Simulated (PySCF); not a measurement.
Open-shell species derived from `[SiH3]C1=CCC1`. All by UKS B3LYP (pcH-1 on C H Si) in PySCF, non-relativistic with spin–orbit coupling as a perturbation, on GFN2-xTB geometries; isolated species, one conformer each; SCF stability not tested. Couplings are magnitudes for isotopes of over 50 % abundance, averaged over nuclei equivalent by connectivity (but not across a short bond from an atom whose three angles sum to over 350°); populations are Mulliken's. Couplings are sensitive to structure, and on GFN2-xTB geometries they can be far from those on DFT ones, by a factor of two or more for some ions and for spin on atoms past the first row.

```csv
species,change,⟨S²⟩,g1,g2,g3,largest spin population on,largest couplings
[SiH3]C1=C[CH]C1,H removed from sp3 C,0.775,2.0022,2.0027,2.0028,carbon bonded to 2 C and Si (0.69),"1 × 1H 42 MHz, 3 × 1H 32 MHz, 2 × 1H 16 MHz, 1 × 1H 10 MHz"
[SiH3][C]1CCC1,H added to sp2 C,0.754,2.0022,2.0028,2.0030,carbon bonded to 2 C and Si (0.96),"4 × 1H 110 MHz, 3 × 1H 40 MHz, 2 × 1H 4 MHz"
[SiH3]C1=[C]CC1,H removed from sp2 C,0.757,2.0010,2.0021,2.0029,carbon bonded to 2 C (0.90),"2 × 1H 21 MHz, 3 × 1H 3 MHz, 2 × 1H 2 MHz"
[SiH3][C@@H]1[CH]CC1,H added to sp2 C,0.754,2.0021,2.0029,2.0030,carbon bonded to 2 C and H (0.97),"1 × 1H 120 MHz, 1 × 1H 117 MHz, 1 × 1H 106 MHz, 1 × 1H 60 MHz, and 3 smaller"
```

Question: Predict the same entries for `[SiH3][C+]1[CH]CC1` [radical] (charge +1) (electron removed).

Answer: ⟨S²⟩: 0.755; g1: 2.0024; g2: 2.0036; g3: 2.0037; largest spin population on: carbon bonded to 2 C and Si (0.35); largest couplings: 2 × 1H 99 MHz, 3 × 1H 41 MHz, 1 × 1H 13 MHz, 2 × 1H 13 MHz. The Mulliken spin populations are largest on C2 (+0.35), C3 (+0.33), H10 (+0.08) and Si1 (+0.06). (Numbering: [SiH3:1][C+:2]1[CH:3][CH2:4][CH2:5]1 (hydrogens: H6, H7, H8 on Si1; H9 on C3; H10, H11 on C4; H12, H13 on C5).)

Question: Which has the highest and which the lowest g_iso, and which the widest g anisotropy?

Answer: Highest: [SiH3][C+]1[CH]CC1 (charge +1 and doublet state) (2.0032, largest spin population on carbon bonded to 2 C and Si). Lowest: [SiH3]C1=[C]CC1 (2.0020, largest spin population on carbon bonded to 2 C). Widest: [SiH3]C1=[C]CC1, g3 − g1 = 0.0018, which alone would spread the powder pattern at 94 GHz over 3.1 mT.

Question: How many first-order lines does each doublet give under fast tumbling, over what width, and where is its centre at 9.5 GHz?

Answer: 
| species | lines | width (mT) | centre (mT) |
| --- | --- | --- | --- |
| [SiH3][C+]1[CH]CC1 (charge +1 and doublet state) | 72 | 12.8 | 338.83 |
| [SiH3]C1=C[CH]C1 | 48 | 6.4 | 338.94 |
| [SiH3][C]1CCC1 | 60 | 20.1 | 338.92 |
| [SiH3]C1=[C]CC1 | 36 | 1.9 | 339.04 |
| [SiH3][C@@H]1[CH]CC1 | 256 | 15.3 | 338.92 |

Splittings under 0.05 mT aren't counted.

Means can hide wide spreads in the frozen geometry: [SiH3][C+]1[CH]CC1 (charge +1 and doublet state), 2 × 1H from -7 to 204 MHz (mean 99); [SiH3][C+]1[CH]CC1 (charge +1 and doublet state), 3 × 1H from -3 to 118 MHz (mean 41); [SiH3][C]1CCC1, 3 × 1H from 9 to 80 MHz (mean 40); [SiH3]C1=C[CH]C1, 3 × 1H from -1 to 48 MHz (mean 32); [SiH3][C@@H]1[CH]CC1, 3 × 1H from -4 to 25 MHz (mean 6). The drawing needn't show where the spin sits: the atom drawn as the radical centre holds a spin population of 0.33 in [SiH3][C+]1[CH]CC1 (charge +1 and doublet state).

Time and hardware: 5 timed runs behind this (inputs of 12 to 14 atoms) took 25 to 41 s of wall time each (median 39 s), on one thread of Arm Neoverse V1 or Arm Neoverse V2. The hosts were shared with other jobs, which can slow a run.
